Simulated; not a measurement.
Consider the ligand exchange at the Si–Se bond: `O[Si]1([SeH])CN1` + `[OH][AlH2]` → `O[Si]1([O][AlH2])CN1` + H₂Se.

Isolated molecules relaxed with PBE0-D4/def2-TZVP; ΔE leaves out vibrations. CBS: MP2 limit from def2 TZ/QZ plus the TZ coupled-cluster correction, frozen cores. This one scheme is used for every species. Functionals use def2-TZVPP. For Se outer-core shells are correlated without core-valence functions, which leaves a few kJ/mol of doubt a bond. Scalar relativity is left out up to krypton. Each species was taken in one conformer, which may not be the lowest.

```tsv
level	ΔE (kJ/mol)
ωB97X-V	-66.2
r2SCAN	-61.5
PBE0	-54.6
SCS-MP2/def2-TZVPP	-68.3
CCSD/def2-TZVPP	-72.6
HF/def2-QZVPP	-91.6
MP2/CBS(def2)	-57.7
CCSD/CBS(def2)	-68.7
```

(1) What does CCSD(T)/CBS give? (Estimate.)

Largest T1 diagnostic among the species: 0.012.

Results:

(1) Computed: -64.6 kJ/mol. The listed levels differ from it by -1.6, 3.1, 10.0, -3.7, -8.0, -27.0, 6.9, -4.1 kJ/mol.

In def2-TZVPP, CCSD(T) changes the Hartree–Fock value by +20.8 kJ/mol (the triples alone add +4.1 kJ/mol) and MP2 changes it by +27.7 kJ/mol. From PBE to PBE0 (25 % exact exchange), in def2-TZVPP and without D4, ΔE moves by −7.7 kJ/mol.

CCSD(T)/CBS has its own doubt, a few kJ/mol and more with outer-core shells, so smaller differences from it don't rank the levels.

Wall-clock times of runs on species here (3 to 12 atoms): PBE0-D4/def2-TZVPP single point (4 runs), 0.56 to 4.4 s each; CCSD(T)/def2-TZVPP single point (4 runs), 1.4 s to 4.5 min each. They ran on 2 to 4 threads of various AMD EPYC, Arm Neoverse and Intel Xeon processors (where recorded). Some hosts were shared with other jobs. The program was a development build.
